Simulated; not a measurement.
Born–Oppenheimer molecular dynamics of AsH₄Si (6 atoms, charge -1, multiplicity 1). It starts at the highest image of a converged band, a first-order saddle point between two minima.

The calculation used an electronic-structure code, RKS BLYP-D4/def2-TZVP.

```
ensemble                      : NVE (velocity Verlet)
time step                     : 0.5 fs
steps asked                   : 200
starting velocities drawn for : 100 K
seed                          : 9706
```

Frames 0.5 fs apart, positions in Å, forces in eV/Å.

Velocities at 10.0 fs (Å/ps):

```
Si -0.63 -1.51 0.63
As 0.04 -0.05 0.14
H 0.09 5.00 -7.61
H 12.69 9.42 -6.17
H 1.69 22.43 -10.79
H 0.46 8.55 -3.09
```

```xyz
6
Properties=species:S:1:pos:R:3:forces:R:3 time_fs=10.0 energy_less_start_eV=-0.009 T=118
Si 0.154 -0.837 0.247 0.01 -0.31 0.44
As -0.112 1.429 -0.768 0.16 0.17 -0.04
H 1.225 -1.311 -0.723 -0.12 0.12 -0.06
H -1.043 -1.738 -0.091 -0.07 -0.03 -0.15
H 0.727 0.647 0.713 -0.02 0.29 -0.22
H -0.934 2.089 0.384 0.03 -0.24 0.03
6
Properties=species:S:1:pos:R:3:forces:R:3 time_fs=10.5 energy_less_start_eV=-0.013 T=126
Si 0.154 -0.838 0.247 0.10 -0.27 0.49
As -0.112 1.429 -0.768 0.18 0.17 -0.01
H 1.225 -1.309 -0.727 -0.13 0.13 -0.05
H -1.037 -1.734 -0.094 -0.15 -0.09 -0.18
H 0.728 0.658 0.707 -0.02 0.30 -0.27
H -0.934 2.093 0.382 0.03 -0.24 0.03
6
Properties=species:S:1:pos:R:3:forces:R:3 time_fs=11.0 energy_less_start_eV=-0.018 T=135
Si 0.153 -0.839 0.248 0.18 -0.24 0.53
As -0.112 1.429 -0.768 0.19 0.18 0.02
H 1.224 -1.306 -0.731 -0.14 0.14 -0.04
H -1.031 -1.729 -0.098 -0.22 -0.14 -0.22
H 0.729 0.670 0.701 -0.03 0.31 -0.31
H -0.934 2.096 0.381 0.02 -0.24 0.02
6
Properties=species:S:1:pos:R:3:forces:R:3 time_fs=11.5 energy_less_start_eV=-0.024 T=147
Si 0.153 -0.840 0.248 0.25 -0.22 0.58
As -0.112 1.429 -0.768 0.20 0.18 0.05
H 1.224 -1.302 -0.735 -0.14 0.14 -0.04
H -1.025 -1.725 -0.102 -0.30 -0.19 -0.25
H 0.729 0.683 0.694 -0.03 0.33 -0.35
H -0.933 2.099 0.380 0.01 -0.24 0.01
6
Properties=species:S:1:pos:R:3:forces:R:3 time_fs=12.0 energy_less_start_eV=-0.031 T=161
Si 0.153 -0.841 0.249 0.31 -0.21 0.63
As -0.112 1.429 -0.768 0.22 0.18 0.08
H 1.223 -1.299 -0.739 -0.14 0.15 -0.04
H -1.021 -1.722 -0.107 -0.36 -0.23 -0.29
H 0.730 0.697 0.686 -0.02 0.36 -0.39
H -0.933 2.101 0.378 0.00 -0.24 0.01
6
Properties=species:S:1:pos:R:3:forces:R:3 time_fs=12.5 energy_less_start_eV=-0.041 T=179
Si 0.153 -0.841 0.249 0.34 -0.22 0.68
As -0.112 1.429 -0.768 0.24 0.18 0.10
H 1.221 -1.295 -0.744 -0.14 0.15 -0.05
H -1.017 -1.718 -0.112 -0.41 -0.27 -0.32
H 0.731 0.712 0.677 -0.02 0.39 -0.42
H -0.932 2.103 0.377 -0.01 -0.24 0.01
6
Properties=species:S:1:pos:R:3:forces:R:3 time_fs=13.0 energy_less_start_eV=-0.053 T=203
Si 0.152 -0.842 0.250 0.36 -0.24 0.72
As -0.112 1.429 -0.767 0.26 0.19 0.13
H 1.220 -1.290 -0.748 -0.14 0.15 -0.06
H -1.014 -1.716 -0.119 -0.45 -0.29 -0.34
H 0.731 0.728 0.667 0.00 0.43 -0.46
H -0.932 2.104 0.375 -0.03 -0.23 0.00
6
Properties=species:S:1:pos:R:3:forces:R:3 time_fs=13.5 energy_less_start_eV=-0.069 T=233
Si 0.152 -0.843 0.251 0.36 -0.28 0.77
As -0.112 1.429 -0.767 0.28 0.19 0.16
H 1.218 -1.286 -0.752 -0.13 0.15 -0.07
H -1.012 -1.714 -0.126 -0.47 -0.31 -0.37
H 0.732 0.744 0.656 0.02 0.47 -0.49
H -0.932 2.105 0.374 -0.05 -0.22 0.00
6
Properties=species:S:1:pos:R:3:forces:R:3 time_fs=14.0 energy_less_start_eV=-0.088 T=271
Si 0.152 -0.844 0.251 0.33 -0.33 0.80
As -0.112 1.429 -0.767 0.29 0.19 0.18
H 1.215 -1.281 -0.757 -0.12 0.15 -0.08
H -1.012 -1.713 -0.134 -0.47 -0.31 -0.39
H 0.732 0.762 0.644 0.04 0.52 -0.52
H -0.931 2.105 0.373 -0.07 -0.21 0.00
6
Properties=species:S:1:pos:R:3:forces:R:3 time_fs=14.5 energy_less_start_eV=-0.112 T=316
Si 0.152 -0.845 0.252 0.28 -0.40 0.83
As -0.112 1.429 -0.767 0.31 0.19 0.20
H 1.212 -1.275 -0.762 -0.11 0.14 -0.10
H -1.012 -1.713 -0.143 -0.46 -0.30 -0.40
H 0.733 0.781 0.631 0.07 0.56 -0.54
H -0.931 2.104 0.371 -0.09 -0.19 0.00
6
Properties=species:S:1:pos:R:3:forces:R:3 time_fs=15.0 energy_less_start_eV=-0.139 T=370
Si 0.152 -0.846 0.253 0.22 -0.47 0.86
As -0.112 1.429 -0.767 0.32 0.18 0.21
H 1.209 -1.270 -0.767 -0.10 0.14 -0.11
H -1.014 -1.713 -0.152 -0.42 -0.27 -0.40
H 0.734 0.801 0.617 0.10 0.59 -0.56
H -0.932 2.103 0.370 -0.12 -0.18 0.00
6
Properties=species:S:1:pos:R:3:forces:R:3 time_fs=15.5 energy_less_start_eV=-0.171 T=431
Si 0.152 -0.847 0.254 0.14 -0.53 0.87
As -0.112 1.429 -0.767 0.33 0.18 0.22
H 1.206 -1.263 -0.773 -0.10 0.14 -0.12
H -1.016 -1.714 -0.163 -0.37 -0.24 -0.40
H 0.735 0.823 0.601 0.14 0.61 -0.57
H -0.932 2.102 0.369 -0.15 -0.16 0.00
```

Of the whole run (100 fs, mean temperature of the second half 1106 K): The conserved energy stayed within 0.24 meV per atom of its start (net change -0.043 meV per atom), so the integration is sound. The system heated up, since it started high on the potential surface and ran downhill. A run of 0.1 ps of so small a system gives no equilibrium averages. The orbitals stay closed-shell, which can raise the energy where a bond breaks towards radicals; this wasn't checked here. Limits of this set-up: an anion without diffuse functions, the dipole of an ion depends on the origin.

Run time: 2.8 min on 2 threads of Intel(R) Xeon(R) 6975P-C (Granite Rapids), on a shared host, peak memory 0.18 GiB.
